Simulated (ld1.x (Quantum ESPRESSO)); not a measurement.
**technetium (Tc): RRKJ pseudisation with PBE, fully relativistic reference atom.**

ld1.x (Quantum ESPRESSO) 7.5 input, shortened:

```
&input
   title='Tc', zed=43., rel=2, dft='PBE', iswitch=3,
   config='[Kr] 4d5 5s1 5p0', rel_dist='average'
 /
 &inputp
   pseudotype=2, tm=.false., lloc=2,
   nlcc=.false.
 /
3
5S  1  0   1.00   0.00  2.00  2.00  0.0
5P  2  1   0.00   0.00  2.55  2.55  0.0
4D  3  2   5.00   0.00  1.55  1.55  0.0
 &test
   configts(1)='4d5 5s1 5p0'
 /
```

Open shells are filled in proportion to 2j + 1 (rel_dist='average').

(1) Does this generation succeed?

Results:

(1) No. ld1.x (Quantum ESPRESSO) 7.5 stopped with "compute_chi: n is too large": the Bessel-function wave could not be built (negative determinant in compute_phi), and the routine for χ then failed on it.

Timing: the calculation behind this lasted 0.8 s of wall time on one thread (processor not recorded).
